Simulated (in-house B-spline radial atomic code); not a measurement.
# Binding energies in the einsteinium ion Es⁵⁺

NIST's tabulated ground configuration is [Rn] 5f8; each binding energy is the energy of the ion with one electron taken from that subshell, relaxed, less that of the parent. All numbers are computed (Dirac-Hartree-Fock, average of configuration; Fermi nucleus of rms radius 5.85048 fm) with a radial B-spline atomic code at the basis-set limit, not measured. Energies include first-order Breit, QED and recoil terms.

```json
{"subshell": "1s", "X-ray name": "K", "binding energy (eV)": "138469", "-ε (eV)": "139535.9", "relaxation (eV)": "111.1"}
{"subshell": "2s", "X-ray name": "L1", "binding energy (eV)": "26869.5", "-ε (eV)": "27074.0", "relaxation (eV)": "66.1"}
{"subshell": "2p1/2", "X-ray name": "L2", "binding energy (eV)": "25941.5", "-ε (eV)": "26154.1", "relaxation (eV)": "72.5"}
{"subshell": "2p3/2", "X-ray name": "L3", "binding energy (eV)": "20460.2", "-ε (eV)": "20599.7", "relaxation (eV)": "64.8"}
{"subshell": "3s", "X-ray name": "M1", "binding energy (eV)": "7067.1", "-ε (eV)": "7134.6", "relaxation (eV)": "37.5"}
{"subshell": "3p1/2", "X-ray name": "M2", "binding energy (eV)": "6645.1", "-ε (eV)": "6714.0", "relaxation (eV)": "39.3"}
{"subshell": "3d3/2", "X-ray name": "M4", "binding energy (eV)": "4697.4", "-ε (eV)": "4747.4", "relaxation (eV)": "39.1"}
{"subshell": "3d5/2", "X-ray name": "M5", "binding energy (eV)": "4449.1", "-ε (eV)": "4494.4", "relaxation (eV)": "37.7"}
{"subshell": "4s", "X-ray name": "N1", "binding energy (eV)": "1966.8", "-ε (eV)": "1992.1", "relaxation (eV)": "17.7"}
{"subshell": "4p1/2", "X-ray name": "N2", "binding energy (eV)": "1771.6", "-ε (eV)": "1796.8", "relaxation (eV)": "17.9"}
{"subshell": "4p3/2", "X-ray name": "N3", "binding energy (eV)": "1418", "-ε (eV)": "1436.9", "relaxation (eV)": "15.7"}
{"subshell": "4d3/2", "X-ray name": "N4", "binding energy (eV)": "1111.2", "-ε (eV)": "1129.1", "relaxation (eV)": "16.1"}
{"subshell": "4d5/2", "X-ray name": "N5", "binding energy (eV)": "1048", "-ε (eV)": "1064.5", "relaxation (eV)": "15.5"}
{"subshell": "5s", "X-ray name": "O1", "binding energy (eV)": "516", "-ε (eV)": "524.8", "relaxation (eV)": "6.9"}
{"subshell": "5p1/2", "X-ray name": "O2", "binding energy (eV)": "434.1", "-ε (eV)": "442.4", "relaxation (eV)": "6.7"}
{"subshell": "5p3/2", "X-ray name": "O3", "binding energy (eV)": "344.4", "-ε (eV)": "350.4", "relaxation (eV)": "5.5"}
{"subshell": "5d3/2", "X-ray name": "O4", "binding energy (eV)": "221.6", "-ε (eV)": "226.5", "relaxation (eV)": "4.7"}
{"subshell": "5d5/2", "X-ray name": "O5", "binding energy (eV)": "208", "-ε (eV)": "212.4", "relaxation (eV)": "4.4"}
{"subshell": "6s", "X-ray name": "P1", "binding energy (eV)": "129.7", "-ε (eV)": "131.2", "relaxation (eV)": "1.2"}
{"subshell": "6p1/2", "X-ray name": "P2", "binding energy (eV)": "101.1", "-ε (eV)": "102.5", "relaxation (eV)": "1.0"}
{"subshell": "6p3/2", "X-ray name": "P3", "binding energy (eV)": "83.44", "-ε (eV)": "84.19", "relaxation (eV)": "0.66"}
{"subshell": "5f", "X-ray name": "-", "binding energy (eV)": "74.17", "-ε (eV)": "76.57", "relaxation (eV)": "2.58"}
```

Relaxation = -ε minus the binding energy without Breit, QED and recoil terms.

Emission lines follow as differences of binding energies, with λ = 12398.42 eV·Å / E:

```csv
line,holes,energy (eV),wavelength (Å)
K-L3,1s → 2p3/2,118008.5,0.10506
K-L2,1s → 2p1/2,112527.2,0.11018
L3-M5,2p3/2 → 3d5/2,16011.1,0.77436
L2-M4,2p1/2 → 3d3/2,21244.1,0.58362
L3-M1,2p3/2 → 3s,13393.1,0.92573
L2-N4,2p1/2 → 4d3/2,24830.3,0.49933
```

(1) What screening constant σ does Moseley's law, E = (3/4)·13.6057 eV·(Z - σ)², need for K-L3?

Moseley's non-relativistic formula needs a falling, then negative, screening constant for heavy elements, because relativity binds the 1s electron more strongly than the formula allows.

(2) What does it cost to remove both a 3d5/2 and a 6p1/2 electron?

(3) What does it cost to remove two 1s electrons?

(4) What does it cost to remove both a 4d5/2 and a 5f electron?

## Answers

(1) σ = -8.54.

(2) 4568.5 eV, which is 18.26 eV more than the two single binding energies together.

(3) 279280 eV, which is 2345 eV more than the two single binding energies together.

(4) 1144.4 eV, which is 22.25 eV more than the two single binding energies together.

Time and hardware: 38 timed runs behind this took 1.3 to 1.6 s of wall time each (median 1.3 s), on one thread (processor not recorded).
